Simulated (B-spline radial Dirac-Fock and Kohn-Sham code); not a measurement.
## Auger decay of the 4p1/2 hole in Th

System: atomic thorium, [Rn] 5f2 6d2 (not the ground configuration).

Input file task.json (cfg lists n, l and occupation; rrms is the nuclear radius in fm):

```json
{"items": [{
  "Z": 90,
  "q": 0,
  "cfg": [[1, 0, 2], [2, 0, 2], [2, 1, 6], [3, 0, 2], [3, 1, 6], [3, 2, 10], [4, 0, 2], [4, 1, 6], [4, 2, 10], [4, 3, 14], [5, 0, 2], [5, 1, 6], [5, 2, 10], [5, 3, 2], [6, 0, 2], [6, 1, 6], [6, 2, 2]],
  "A": 232,
  "rrms": 5.7848,
  "do": ["binding", "quiet", "decay"],
  "holes": ["K", "L1", "L2", "L3", "M1", "M2", "M3", "M4", "M5", "N1", "N2", "N3", "N4", "N5", "N6", "N7"]
}]}
```

Command: `python xray_run.py task.json out`

Level of theory: independent-particle radiative and Coulomb Auger rates from relativistic LDA hole-state orbitals, with Dirac-Fock energies; a radial finite-basis atomic code. Kinetic energies are configuration averages from the vacuum level; the two-hole energies are estimated from single-hole states.

```
transition  kinetic energy (eV)  width (meV)  share (%)
   N2-N3O3                 1.54          328        2.4
   N2-N4N6                89.74         1530       11.0
   N2-N4N7                95.73         3580       25.8
   N2-N3O4                96.97          211        1.5
   N2-N3O5                104.2          332        2.4
   N2-N5N6                124.6          729        5.2
   N2-N5N7                136.3          197        1.4
   N2-N4O1                145.1          718        5.2
   N2-N5O1                182.9          113        0.8
   N2-N4O2                208.5          576        4.1
   N2-N5O2                245.8          476        3.4
   N2-N4O3                255.8          741        5.3
   N2-N5O3                293.7          101        0.7
   N2-N4O4                352.2          399        2.9
   N2-N4O5                358.8          601        4.3
   N2-N4P1                404.3          133        1.0
   N2-N4P3                431.7          106        0.8
   N2-N6N7                469.2          231        1.7
   N2-N6O1                519.2         97.7        0.7
   N2-N6O2                582.5          387        2.8
   N2-N7O2                591.5          597        4.3
   N2-N6O4                726.0          112        0.8
   N2-N6O5                732.9         95.1        0.7
   N2-N7O4                735.0          242        1.7
```

Coster-Kronig rates are the weakest part of this model and often come out 1.5 to 2.5 times too large. Super-Coster-Kronig decay this fast strains the one-particle picture, and such widths tend to come out too large. The listed channels hold 91 % of the non-radiative rate. Summed by principal shells, of 13.9 eV in all: NNO 46.3 %, NNN 45.5 %, NNP 5.1 %, NOO 2.5 %, NOP 0.5 %.

Values without a named source are computed, but for edge energies of neutral atoms, which are taken from tables.
